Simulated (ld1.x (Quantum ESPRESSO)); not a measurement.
Se: PAW pseudisation with PBE, scalar-relativistic reference atom.

ld1.x (Quantum ESPRESSO) 7.5 input, shortened:

```
&input
   title='Se', zed=34., rel=1, dft='PBE', iswitch=3,
   config='[Ar] 3d10 4s2 4p3'
 /
 &inputp
   pseudotype=3, lpaw=.true., tm=.true., lloc=-1, rcloc=1.40,
   nlcc=.false.,
   which_augfun='BESSEL', rmatch_augfun=1.00
 /
6
4S  1  0   2.00   0.00  1.10  1.45  0.0
4S  1  0   0.00   0.85  1.10  1.45  0.0
3P  2  1   6.00   0.00  0.90  1.05  0.0
4P  3  1   3.00   0.00  0.90  1.05  0.0
3D  3  2  10.00   0.00  1.00  1.15  0.0
3D  3  2   0.00  -3.35  1.00  1.15  0.0
 &test
   configts(1)='3p6 3d10 4s2 4p3'
 /
```

Task: Estimate the cutoffs (Ry, on a coarse ladder) from which the occupation-weighted sum of valence levels, in a spherical-Bessel basis at the reference potential, stays within 10 and 1 mRy of its value at 400 Ry.

Result: 140 Ry and 260 Ry.

Task: What does a ghost test show?

Result: No extra level below or beside the all-electron valence levels (s, p, d, f tested).

Task: Is the overlap operator S = 1 + Σ q|β⟩⟨β| positive definite (Bessel basis up to 400 Ry)?

Result: Yes: its lowest eigenvalue is 0.10 (p channel).

Task: Which valence shell sets the plane-wave cutoff?

Result: 4p: its level needs 180 Ry to come within 1 mRy, against 110 Ry for 3p.

Test run stopped at test 2 of 7 (negative rho), 1 before it not solved. Not counted: 3p6 3d10 4s2 4p4 (pseudo-atom not self-consistent, printed error -4.7 eV).

The calculation behind this took 3.1 s of wall time on one thread (processor not recorded).
